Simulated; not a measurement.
**Energy profile**

The step: CH₅NOSi ([NH2][C]([O])[SiH3]) + H₂O → CH₅NOSi ([NH2][C]([OH])[SiH2]) + H₂O; bonds formed: H1–O7, O5–H6; bonds broken: H1–Si2, H6–O7 (atoms numbered as in the saddle structure below).

| atom | x (Å) | y (Å) | z (Å) |
| --- | --- | --- | --- |
| H1 | 1.8464 | 0.2724 | -0.3184 |
| Si2 | 0.8208 | -0.9576 | 0.6454 |
| C3 | -0.7379 | -0.0188 | -0.1004 |
| N4 | -1.9683 | -0.5123 | -0.0328 |
| O5 | -0.5900 | 1.0892 | -0.6908 |
| H6 | 0.6307 | 1.3292 | -0.8334 |
| O7 | 1.7942 | 1.2884 | -0.9099 |
| H8 | 0.5295 | -0.6739 | 2.0958 |
| H9 | 0.3580 | -2.3826 | 0.5065 |
| H10 | -2.7419 | -0.0144 | -0.4499 |
| H11 | -2.1354 | -1.3832 | 0.4374 |
| H12 | 2.1937 | 1.9636 | -0.3496 |

Electronic energies by CCSD(T) at an estimated basis limit (MP2 extrapolated from triple and quadruple zeta, plus CCSD(T) − MP2 in triple zeta), on PBE0-D4/def2-TZVP structures; CH7NO2Si, closed shell; no counterpoise correction. Computed with an electronic-structure code (basis: def2-TZVPP and def2-QZVPP); correlated methods freeze the cores. Extrapolation: Hartree–Fock as exp(−7.88 √X), correlation as X^−2.97.

Give the profile in eV, counted from the separated reactants. (To be estimated.)

Computed:
```json
{"point": "separated: CH5NOSi (linked as [NH2][C]([O])[SiH3]; H1, Si2, C3, N4, O5, H8, H9, H10, H11; singlet) + H2O (H6, O7, H12; singlet)", "eV": "0.000"}
{"point": "start structure", "eV": "-0.310"}
{"point": "saddle", "eV": "1.444"}
{"point": "end structure", "eV": "0.961"}
{"point": "separated: H2O (H1, O7, H12; singlet) + CH5NOSi (linked as [NH2][C]([OH])[SiH2]; Si2, C3, N4, O5, H6, H8, H9, H10, H11; singlet)", "eV": "1.474"}
```

No T1 diagnostic of these runs exceeds 0.020.

For scale, one of the runs: CCSD(T)/def2-TZVPP, 264 basis functions, launched by `dft run in.yaml --threads 8 --pin off --events-out ev --progress --plain --max-ram 19148MiB`. Time: 66 s of wall clock on 8 CPU threads of a Oxide Virtual Turin-like; the host was shared. Peak host memory: 6.7 GiB.
